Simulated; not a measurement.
Born–Oppenheimer molecular dynamics of C₃H₅BO₂ (11 atoms, charge 0, multiplicity 1). It starts from a relaxed structure.

All numbers below come from an electronic-structure code, UKS PBE-D4/STO-3G.

```yaml
ensemble: NVT, Langevin thermostat
time_step: 0.5 fs
steps_asked: 218
set_temperature: 1000 K
friction: 0.02 /fs
seed: 764961
```

First frame:

```xyz
11
Properties=species:S:1:pos:R:3
C -0.697 -0.906 1.118
B 0.110 0.050 0.154
C 0.639 -0.134 -1.324
O -0.416 0.933 -1.126
C 0.510 1.522 0.299
O 0.771 2.711 0.436
H -0.006 -1.463 1.779
H -1.270 -1.655 0.542
H -1.407 -0.361 1.767
H 0.223 -0.982 -1.904
H 1.609 0.228 -1.720
```

Problem. What does the run give?

Solution. All steps were run.

```
steps done                                               : 218
time covered                                             : 109 fs
mean temperature over the second half                    : 954 K
spread of the potential energy over the second half      : 18.0 meV per atom
mean potential energy of the second half above the start : 84.0 meV per atom
```

A run of 0.11 ps of so small a system gives no equilibrium averages. Limits of this set-up: minimal basis.

Problem. What happens to the structure?

Solution. The same pairs are bonded in the first frame and the last. Pairs count as bonded within 1.25 times the sum of covalent radii (0.12 Å more for H–H). The details hang on the random start.

Problem. How do temperature and energy run in time?

Solution. 
```
time (fs)  T (K)  potential energy less start (eV)
      0.0    909                             0.000
      3.5    504                             0.407
      7.0    439                             0.645
     10.5    541                             0.369
     14.0    536                             0.604
     17.5    533                             0.690
     21.0    665                             0.481
     24.5    603                             0.553
     28.0    653                             0.639
     31.5    910                             0.367
     35.0    695                             0.613
     38.5    729                             0.744
     42.0    995                             0.687
     45.5    878                             0.690
     49.0    757                             0.585
     52.5    976                             0.480
     56.0    718                             0.688
     59.5    874                             0.659
     63.0    836                             0.693
     66.5    897                             0.576
     70.0    984                             0.767
     73.5    797                             0.976
     77.0    888                             1.031
     80.5   1203                             0.966
     84.0   1219                             1.028
     87.5    939                             1.254
     91.0    976                             1.087
     94.5    952                             1.107
     98.0    852                             1.109
    101.5    958                             0.969
    105.0    868                             1.102
    108.5   1166                             0.894
```

The run took 15 min on 1 thread of Intel(R) Xeon(R) Platinum 8259CL CPU @ 2.50GHz (Skylake/Cascade Lake) (shared host), peak memory 0.13 GiB.
